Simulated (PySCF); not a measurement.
PySCF input file for In(H)3(PH3) (H6InP), SMILES P.[InH3] (of its parts, which are bonded in the computed structure), neutral, multiplicity 1, C-PCM-B3LYP/def2-SVP. The structure is a stationary point at B3LYP-D3(BJ)/def2-TZVP. The def2 effective core potentials stand for the cores of In; spin–orbit coupling is left out.

```python
import numpy as np
from pyscf import gto, scf, dft
from pyscf.solvent import pcm

mol = gto.M(
    atom='''
    In    0.00000000   -0.00000000    0.75371771
    H     1.49807020    0.86491123    0.90244371
    H    -1.49807020    0.86491124    0.90244372
    H    -0.00000001   -1.72982247    0.90244371
    P     0.00000000    0.00000000   -2.08554020
    H     1.05989043   -0.61192804   -2.78546533
    H     0.00000000    1.22385605   -2.78546534
    H    -1.05989044   -0.61192803   -2.78546533
    ''',
    basis='def2-SVP',
    ecp={'In': 'def2-svp'},
    charge=0,
    spin=0,
    max_memory=1600,
    verbose=3,
)
mf = dft.RKS(mol, xc='b3lyp').density_fit(auxbasis='def2-universal-jkfit')
mf.grids.level = 3
mf.conv_tol = 1e-9
mf.max_cycle = 100
mf.kernel()
res = {}
for name, eps in {'water': 78.355, '1-octanol': 9.8629, 'benzene': 2.2706}.items():
    s = mf.PCM()
    s.with_solvent.method, s.with_solvent.eps, s.with_solvent.lebedev_order = 'C-PCM', eps, 29
    s.kernel(mf.make_rdm1())
    res[name] = (s.e_tot, eps, s.dip_moment(), s.mo_energy, s.converged)
    print(f'{name}: electrostatic solvation free energy {(s.e_tot - mf.e_tot) * 627.509474:.3f} kcal/mol')
```

It prints:

```
converged SCF energy = -535.022167057783

WARN: PCM is an experimental feature. It is still in testing.
Features and APIs may be changed in the future.

converged SCF energy = -535.031757305499
Dipole moment(X, Y, Z, Debye):  0.00000, -0.00001, -4.94330
water: electrostatic solvation free energy -6.018 kcal/mol

WARN: PCM is an experimental feature. It is still in testing.
Features and APIs may be changed in the future.

converged SCF energy = -535.030744922608
Dipole moment(X, Y, Z, Debye):  0.00000, -0.00001, -4.81794
1-octanol: electrostatic solvation free energy -5.383 kcal/mol

WARN: PCM is an experimental feature. It is still in testing.
Features and APIs may be changed in the future.

converged SCF energy = -535.027184133597
Dipole moment(X, Y, Z, Debye):  0.00000, -0.00000, -4.39672
benzene: electrostatic solvation free energy -3.148 kcal/mol
```

Self-consistency was reached.

Cost: around 19 core-seconds (rough).
